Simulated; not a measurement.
Am4+, 91 electrons, occupied as [Rn] 5f4.75 7s0.25 (fractional occupations, a model configuration). Calculated with a radial shooting solver on a logarithmic mesh with Libxc functionals: scalar-relativistic Kohn-Sham, PBEsol, spin-polarised, spherical densities, point nucleus; open shells are filled with parallel spins first (spin-orbit coupling, left out, can overturn this in heavy ions).

Local quantities along the radius. ELF = 1/(1 + alpha^2) is the electron localisation function; alpha = (tau - tau_W)/tau_unif compares the Pauli kinetic energy density with that of the uniform gas (summed over spins); r v_xc is r times the local exchange-correlation potential of spin up (hartree bohr); s = |grad rho|/(2 (3 pi^2)^(1/3) rho^(4/3)) is the reduced gradient; -r V(r) is the screened charge that the Kohn-Sham potential of spin up presents (atomic units). tau is taken from the large components.

r (bohr)	ELF	alpha	r v_xc	s	-r V(r)
0.001558	0.999	0.02636	-0.1987	0.7884	93.95
0.002129	0.999	0.03382	-0.2390	0.7167	93.56
0.002885	0.998	0.04608	-0.2854	0.6763	93.03
0.003941	0.995	0.06912	-0.3384	0.6626	92.32
0.005384	0.987	0.1161	-0.3933	0.6761	91.38
0.007297	0.954	0.2185	-0.4426	0.7120	90.19
0.009968	0.818	0.4712	-0.4821	0.7508	88.60
0.01351	0.508	0.9840	-0.5086	0.7138	86.62
0.01846	0.335	1.410	-0.5480	0.4967	84.04
0.02521	0.494	1.012	-0.6595	0.2949	80.84
0.03417	0.720	0.6236	-0.7995	0.3171	77.01
0.04669	0.690	0.6702	-0.8851	0.4416	72.23
0.06327	0.399	1.226	-0.8982	0.4339	66.72
0.08644	0.454	1.096	-1.023	0.2105	60.24
0.1181	0.703	0.6505	-1.215	0.2997	53.03
0.16	0.466	1.071	-1.195	0.4537	45.45
0.2186	0.396	1.236	-1.267	0.1752	37.44
0.2963	0.712	0.6354	-1.497	0.2794	29.84
0.4048	0.482	1.037	-1.364	0.5415	22.91
0.553	0.390	1.251	-1.283	0.3189	17.15
0.7495	0.638	0.7539	-1.410	0.4060	12.61
1.024	0.425	1.163	-1.325	0.5396	9.049
1.388	0.528	0.9447	-1.263	0.5520	6.810
1.896	0.573	0.8640	-1.081	0.9858	5.497
2.59	0.191	2.061	-0.6985	2.123	4.770
3.51	0.039	4.944	-0.4410	4.249	4.450
4.795	0.055	4.125	-0.3210	10.57	4.322
6.499	0.045	4.595	-0.1291	45.60	4.129

On this mesh the ELF has minima near r = 0.018, 0.074, 0.19, 0.47, 1.0 bohr, which separate the shells, and maxima near 0.040 (0.75), 0.12 (0.70), 0.30 (0.71), 0.75 (0.64), 1.6 (0.61).

Cost: the calculation behind this needed 0.52 s (wall time) on one thread (processor not recorded).
